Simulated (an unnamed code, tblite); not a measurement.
Removing and adding an electron: AlCl2(vinyl) (C2H3AlCl2). Total charge 0; singlet. Geometry: PBE0-D4/def2-SVP. The unnamed code, gas phase; energy differences of separate SCF runs; the oxidised species was run as a doublet alone; the reduced species was run as a doublet alone.

```tsv
atom	x (Å)	y (Å)	z (Å)
Al1	0.252	0.674	1.214
Cl2	-0.733	1.762	2.708
Cl3	2.319	0.380	1.416
C4	-0.663	-0.052	-0.313
C5	-0.003	-0.748	-1.253
H6	-1.744	0.086	-0.448
H7	1.077	-0.930	-1.194
H8	-0.507	-1.171	-2.131
```

The xTB rows come from tblite. HOMO above LUMO, or a gap near zero within one spin, warns that the state may not be the lowest or that an electron is smeared out.

```
               level  −HOMO (eV)  vertical IE (eV)  −LUMO (eV)  vertical EA (eV)  HOMO–LUMO gap (eV)  IE − EA (eV)                                     remarks
            GFN1-xTB       12.20             14.76        7.66              4.65                4.55         10.11                                           –
            GFN2-xTB       11.05             13.83        7.06              4.28                3.99          9.55                                           –
    PBE-D4/def2-TZVP        7.39             10.23        2.53                 –                4.86             –  gap within one spin near zero (+1 doublet)
   PBE-D4/def2-TZVPD        7.43                 –        2.58              0.22                4.84             –                HOMO above zero (-1 doublet)
 r2SCAN-D4/def2-TZVP        7.61             10.37        2.32                 –                5.29             –  gap within one spin near zero (+1 doublet)
r2SCAN-D4/def2-TZVPD        7.63                 –        2.36              0.21                5.27             –                HOMO above zero (-1 doublet)
   PBE0-D4/def2-TZVP        8.51             10.59        1.66                 –                6.84             –                                           –
  PBE0-D4/def2-TZVPD        8.53                 –        1.71              0.14                6.82             –                HOMO above zero (-1 doublet)
```

   A HOMO above zero means that the electron is unbound at that level or that self-interaction error raises the level; the energy of removing that electron tells which. Raw xTB energy differences between charge states are shifted by several eV; the methods need an empirical correction for them.

Wall time of the runs with 8 atoms in the input: PBE-D4/def2-TZVP single point in the unnamed code (2 runs), 1.6 to 6.5 s each on 4 threads; PBE-D4/def2-TZVPD single point in the unnamed code (2 runs), 2.5 to 6 s each on 4 threads; PBE0-D4/def2-TZVPD single point in the unnamed code (2 runs), 3.5 to 9.5 s each on 4 threads; PBE0-D4/def2-TZVP single point in the unnamed code (2 runs), 2.4 to 12 s each on 4 threads; r2SCAN-D4/def2-TZVPD single point in the unnamed code (2 runs), 4.9 to 13 s each on 4 threads; r2SCAN-D4/def2-TZVP single point in the unnamed code (2 runs), 3.9 to 19 s each on 4 threads. They ran on Arm Neoverse V2. Each time covers all that its run computed. The hosts were shared, and the unnamed code was a development build.
